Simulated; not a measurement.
Gas-phase electronic energies from the program, PBE0-D4/def2-TZVP geometries. CCSD(T)/CBS adds triple-zeta CCSD(T) − MP2 to the extrapolated MP2 energy (def2 sets, frozen cores). This one scheme is used for every species. Functionals use def2-TZVPP. Each species was taken in one conformer, which may not be the lowest.

Consider the substitution at a C–N bond: `NCF` + `[CH3][AlH][SH]` → `[CH3][AlH][S]CF` + NH₃.

Problem. Is it downhill or uphill in electronic energy at CCSD(T)/CBS, and by how much? (Best estimate.)

Solution. Computed: Uphill: ΔE = +18.6 kJ/mol.

Problem. What do these levels give: r2SCAN-D4, PBE0-D4, PBE0, HF/def2-QZVPP, MP2/def2-QZVPP, SCS-MP2/def2-QZVPP? (Best estimate.)

Solution. The program gave: r2SCAN-D4 22.1, PBE0-D4 22.2, PBE0 25.0, HF/def2-QZVPP 35.3, MP2/def2-QZVPP 17.5, SCS-MP2/def2-QZVPP 20.1 kJ/mol.

Largest T1 diagnostic among the species: 0.011.

In def2-TZVPP, CCSD(T) changes the Hartree–Fock value by −12.8 kJ/mol (the triples alone add −2.8 kJ/mol) and MP2 changes it by −15.6 kJ/mol. The D4 term adds −5.0 kJ/mol with B3LYP and −2.7 kJ/mol with PBE0; it sums over pairs of atoms, weighted by their polarisabilities, and B3LYP, whose exchange is more repulsive, gets the larger term.

B3LYP here is the variant with VWN-RPA as its local correlation; programs differ in this.

Wall-clock times of runs on species here (4 to 11 atoms): PBE0-D4/def2-TZVPP single point (4 runs), 0.46 to 3.1 s each on 2 to 4 threads; PBE0-D4/def2-TZVP vibrational analysis (3 runs), 7.5 s to 2.4 min each on 2 threads. They ran on various AMD EPYC and Arm Neoverse processors (where recorded). Some hosts were shared, and the program was a development build.
